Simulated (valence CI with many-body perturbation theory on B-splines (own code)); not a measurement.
**Sg XCIII: key properties**

Method: relativistic CI+MBPT: four valence electrons over a frozen Dirac-Fock core [Ne], a basis of 9 s, 9 p, 8 d, 6 f, 3 g, 1 h functions for each j, with the one-electron correlation potential Σ1, the two-electron term Σ2, the three-electron term Σ3, Breit, model QED; selected CI, second order for the rest, scaled by the run's own slope (own B-spline code, finite nucleus).

No measured spectrum was set against this ion. As an estimate, large intervals hold to a few tenths of a per cent, small ones and those within an open d or f shell to about a per cent.

Levels are named by their leading jj configuration (3d3/2^4 stands for four electrons in 3d with j = 3/2), which in mixed levels can hold well under half, so a name can repeat and another be missing.

Rates and lifetimes use the calculated energies. Strong lines usually hold to 10 to 20 %, long lifetimes can be off by a factor of two.

Task: What is the ground level?

Result: (3s^2 3p1/2^2) J=0, composition 67 % 3s²3p² ³P + 33 % 3s²3p² ¹S.

Task: How well does LS coupling describe the low levels?

Result: Among the lowest 20 levels the leading LS term, summed over configurations, holds 58 % on average. For single configurations the figures are 53 % in LS and 91 % in jj coupling. Terms mix most in the J = 2 level at 26814 × 10³ cm⁻¹, where the leading one holds 26 %.

Task: What is the ionisation energy?

Result: 16590 eV; NIST lists 16600 ± 400 eV (theoretical).

Task: Where does the other parity begin?

Result: At (3s 3p1/2^2 3p3/2) J=2, 20123 × 10³ cm⁻¹.

Task: What are the static dipole polarisabilities of the lowest levels?

Result: (3s^2 3p1/2^2) J=0 0.000222 bohr³, of which the core gives 8.11e-06.

The calculation behind this needed 31 s of wall time on one thread of Arm Neoverse V1. The host was shared with other jobs, which can slow a run.
